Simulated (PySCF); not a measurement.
## Sm(NC)3 relaxed at several levels

Computed with PySCF 2.14.0, def2-SVP on the ligands, density fitting, scalar-relativistic core potentials, no spin-orbit coupling, vacuum. Each row is relaxed at its own level from the same template. Distances are means of the shortest metal–ligand contacts, charges and spins Mulliken's; removal energies are rigid, with the ligand's formal charge and no counterpoise, so too large; for an anion taken off a cation in vacuum most of it is the attraction of opposite charges, and multiply charged cations can part far more cheaply with an electron moved from ligand to metal. lcecp potentials hold a fixed number of 4f electrons in the core, out of states, spins and gaps. Ligands: NC cyanide bound by N.

```
level      basis on the metal  point group  M–NC (Å)  charge on M (e)  removal of one NC (eV)  strongest infrared band, degenerate modes summed (cm⁻¹)  unstable modes (below −25 cm⁻¹)
  PBE  lcecp-1-SVP with ECP51          D3h     2.257             1.22                    8.78                                                        –                         1 (soft)
```

Q: What does the calculation give for PBE0, lcecp-1-SVP with ECP51?

A: point group: D3h, M–NC (Å): 2.251, charge on M (e): 1.42, removal of one NC (eV): 8.80, strongest infrared band, degenerate modes summed (cm⁻¹): 2129, unstable modes (below −25 cm⁻¹): 0 (lowest -20 cm⁻¹, within noise).
```xyz
7

Sm    0.0000    0.0000    0.0000
N     2.2506    0.0000    0.0000
C     3.4376    0.0000    0.0000
N    -1.1253    1.9490    0.0000
C    -1.7188    2.9771    0.0000
N    -1.1253   -1.9490    0.0000
C    -1.7188   -2.9771    0.0000
```

Members with unstable modes aren't minima as they stand: saddle points kept by symmetry or, where the modes are soft, flat surfaces and noise. One start shape was tried for each, so a minimum needn't be the lowest isomer.

Time and hardware: 8 timed runs behind this (inputs of 7 atoms) needed 1.5 to 79 s of wall time each (median 25 s), on 2 threads of Arm Neoverse N1 or Arm Neoverse V2. The hosts were shared, so the times are rough.
